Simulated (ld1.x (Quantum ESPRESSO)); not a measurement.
## Cd (Z = 48) PAW: all-electron and pseudo phase curves

* Element: Cd
* Generator: ld1.x (Quantum ESPRESSO) 7.5
* Type: PAW
* Functional: LDA (PZ)
* Relativity: scalar-relativistic
* Frozen core: [Kr]
* Valence charge: 12
* Reference configuration: 4d10 5s2 5p0
* Partial waves: 5s (bound): rcut 2.40, rcutus 2.85 bohr; 5s channel at 2.8 Ry: rcut 2.40, rcutus 2.85 bohr; 5p (bound, empty): rcut 2.00, rcutus 2.60 bohr; 5p channel at 2.4 Ry: rcut 2.00, rcutus 2.60 bohr; 4d (bound): rcut 1.30, rcutus 1.60 bohr; 4d channel at -0.2 Ry: rcut 1.30, rcutus 1.60 bohr
* Local potential: all-electron potential smoothed inside 1.75 bohr (lloc = -1)
* Core correction: Bessel-smoothed model core, default radius (core density twice the valence density)
* Augmentation charge: BESSEL, radius 1.20 bohr

The phase is arctan(r·u′/u) with u = r·R(r), unwrapped; energies in Ry, scanned from -3 to 5 Ry. A pole is an energy at which the radial function vanishes at the test radius. The pseudo phase is shifted by a multiple of π to meet the all-electron one at the reference energy, and phase errors are pseudo minus all-electron; the curves can meet again beyond the range given. Levels narrower than the energy grid can be missing from the lists of poles.

For each channel, where are the poles, and over which energies does the pseudopotential scatter like the atom?

| channel | radius (bohr) | reference energy (Ry) | poles, all-electron | poles, pseudo | unbroken range about the reference energy with phases within 0.05 rad | phase error 1 Ry above the reference energy (rad) |
| --- | --- | --- | --- | --- | --- | --- |
| s | 3.11 | -0.44 | 0.44 | -0.85, 0.46 | above -0.7 | +0.005 |
| p | 3.11 | -0.10 | 1.37 | 1.37, 4.97 | below 3.6 | -0.000 |
| d | 3.11 | -0.87 | -0.82, 3.14 | -0.82, 3.13 | the whole range | -0.000 |

Note: ghost state, extra bound levels that the all-electron valence spectrum of the same l lacks: s at -11.7 eV. A true bound ghost makes a file unfit for plane-wave use.

Phases in the d channel:

```tsv
E (Ry)	all-electron	pseudo
-3.00	1.388	1.388
-2.76	1.380	1.380
-2.52	1.371	1.371
-2.28	1.360	1.360
-2.04	1.347	1.347
-1.80	1.331	1.331
-1.56	1.308	1.308
-1.32	1.269	1.269
-1.08	1.155	1.155
-0.84	-1.491	-1.491
-0.60	-1.778	-1.778
-0.36	-1.847	-1.847
-0.12	-1.905	-1.905
0.12	-1.973	-1.973
0.36	-2.069	-2.070
0.60	-2.228	-2.228
0.84	-2.527	-2.527
1.08	-3.103	-3.103
1.32	-3.779	-3.780
1.56	-4.177	-4.178
1.80	-4.379	-4.380
2.04	-4.495	-4.495
2.28	-4.569	-4.569
2.52	-4.622	-4.622
2.76	-4.662	-4.663
3.00	-4.696	-4.696
3.24	-4.725	-4.725
3.48	-4.751	-4.751
3.72	-4.777	-4.777
3.96	-4.804	-4.804
4.20	-4.833	-4.833
4.44	-4.867	-4.867
4.68	-4.909	-4.910
4.92	-4.967	-4.968
```

The run behind this took 3.2 s of wall time on one thread (processor not recorded).
